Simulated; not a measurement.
Reaction (formal exchange of groups at the Se–C bond): `C=[C]([GeH3])[SeH]` + `CBC` → `CBC[SeH]` + `C=[CH][GeH3]`

Isolated molecules relaxed with PBE0-D4/def2-TZVP; ΔE leaves out vibrations. CCSD(T)/CBS is the MP2 limit (def2-TZVPP, def2-QZVPP) plus CCSD(T) − MP2 in def2-TZVPP, frozen cores. DFT in def2-TZVPP. For Ge, Se outer-core shells are correlated without core-valence functions, which leaves a few kJ/mol of doubt a bond. Scalar relativity is left out up to krypton. Each species was taken in one conformer, which may not be the lowest. Close contacts that the SMILES don't draw, and that count in the energies: Se···B 2.35 Å in `CBC[SeH]`.

`C=[C]([GeH3])[SeH]`:

```xyz
10

C    -0.462   -0.010   -1.641
C     0.202   -0.220   -0.508
Ge   -0.472    0.382    1.214
Se    1.809   -1.247   -0.528
H    -0.098   -0.348   -2.608
H    -1.411    0.516   -1.638
H    -0.829   -0.831    2.086
H    -1.712    1.259    0.977
H     0.626    1.194    1.923
H     2.347   -0.696    0.723
```

`CBC`:

Cartesian coordinates in Å:
```
C -0.276 1.065 0.836
B -0.130 -0.414 0.370
C 0.353 -0.823 -1.053
H 0.608 1.264 1.464
H -1.134 1.236 1.491
H -0.267 1.806 0.034
H -0.407 -1.288 1.152
H 0.974 -1.722 -1.067
H 0.838 -0.027 -1.623
H -0.561 -1.097 -1.605
```

`CBC[SeH]`:

Cartesian coordinates in Å:
```
C -0.455 -0.908 -1.207
B 0.310 0.199 -0.395
C -0.353 0.954 0.789
Se 0.628 -0.417 1.851
H -1.322 -1.327 -0.689
H -0.830 -0.442 -2.128
H 0.190 -1.731 -1.524
H 1.388 0.587 -0.757
H -1.408 0.794 1.003
H -0.023 1.938 1.108
H 1.874 0.352 1.948
```

`C=[CH][GeH3]`:

Cartesian coordinates in Å:
```
C -0.673 1.426 -0.017
C 0.091 0.508 0.564
Ge 0.441 -1.227 -0.223
H -1.151 1.253 -0.977
H -0.857 2.394 0.442
H 0.544 0.736 1.526
H 1.951 -1.422 -0.456
H -0.301 -1.316 -1.567
H -0.044 -2.353 0.708
```

```
         level  ΔE (kJ/mol)
     r2SCAN-D4         -7.0
 HF/def2-TZVPP          3.9
 MP2/CBS(def2)         -8.5
CCSD/CBS(def2)         -7.2
```

**Question.** What does CCSD(T)/CBS give? (An estimate is asked.)

**Answer.** The program gave: -9.6 kJ/mol. The listed levels differ from it by 2.6, 13.5, 1.1, 2.4 kJ/mol.

Largest T1 diagnostic among the species: 0.012.

In def2-TZVPP, CCSD(T) changes the Hartree–Fock value by −15.3 kJ/mol (the triples alone add −2.3 kJ/mol) and MP2 changes it by −14.2 kJ/mol.

CCSD(T)/CBS has its own doubt, a few kJ/mol and more with outer-core shells, so smaller differences from it don't rank the levels.

Wall-clock times of runs on species here (9 to 11 atoms): PBE0-D4/def2-TZVPP single point (4 runs), 2.6 to 4 s each; r2SCAN-D4/def2-TZVPP single point (4 runs), 4.1 to 6 s each; MP2/def2-QZVPP single point (4 runs), 21 to 32 s each; PBE0-D4/def2-TZVP relaxation (4 runs), 19 to 33 s each; CCSD(T)/def2-TZVPP single point (4 runs), 39 s to 4.2 min each; PBE0-D4/def2-TZVP vibrational analysis (3 runs), 88 s to 2 min each. They ran on 2 to 4 threads of Arm Neoverse V1 or Arm Neoverse V2 (where recorded). Some hosts were shared, so the times are rough. The program was a development build.
